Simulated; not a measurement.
Reactions of CH₂F₂NP, SMILES `FC(F)=NP`.

Computed with an electronic-structure code on PBE0-D4/def2-TZVP structures; ΔE is electronic, products minus reactants. CCSD(T)/CBS adds triple-zeta CCSD(T) − MP2 to the extrapolated MP2 energy (def2 sets, frozen cores). This one scheme is used for every species, atoms too. Open shells (•) are unrestricted, without spin–orbit coupling. Spin–orbit coupling would lower the free atoms: a little for C, F. Elements past krypton have def2 core potentials. For Te outer-core shells are correlated without core-valence functions, so the limit isn't a true one: a few kJ/mol of doubt a bond, and 10 to 20 or more in all where bonds break to atoms. Each species was taken in one conformer, which may not be the lowest.

Task: Order these by ΔE at CCSD(T)/CBS, lowest first. (An estimate is asked.)
A. `FC(F)=NP` + H₂ → `F/C=N/P` + H–F
B. `FC(F)=NP` + CH₃NH₂ → `CNP` + `N=C(F)F`
C. `FC(F)=NP` + `C[SiH2]O[SiH3]` → `C[SiH2]OP` + `FC(F)=N[SiH3]`
D. `FC(F)=NP` → C• + 2 F• + 2 H• + N• + P•
E. `FC(F)=NP` + `[AlH2][SiH2][SiH3]` → `[AlH2][SiH2]P` + `FC(F)=N[SiH3]`
F. `FC(F)=NP` + `F[SiH2][SiH3]` → `F[SiH2]P` + `FC(F)=N[SiH3]`
G. `FC(F)=NP` + `[SiH3][TeH]` → `P[TeH]` + `FC(F)=N[SiH3]`
H. `FC(F)=NP` + `COB(F)F` → `FB(F)OP` + `CN=C(F)F`

Result: F (-102.6 kJ/mol), E (-86.5 kJ/mol), A (-72.7 kJ/mol), G (-49.6 kJ/mol), H (-24.9 kJ/mol), B (-3.3 kJ/mol), C (+41.5 kJ/mol), D (+2480.1 kJ/mol).

Largest T1 diagnostic: 0.014, for `F/C=N/P`.

Wall-clock times of runs on species here (2 to 12 atoms): PBE0-D4/def2-TZVP relaxation (19 runs), 0.15 to 55 s each on 2 to 4 threads; PBE0-D4/def2-TZVP vibrational analysis (18 runs), 0.15 s to 6.1 min each on 2 threads. They ran on various Arm Neoverse and Intel Xeon processors (where recorded). Some hosts were shared, so the times are rough. The program was a development build.
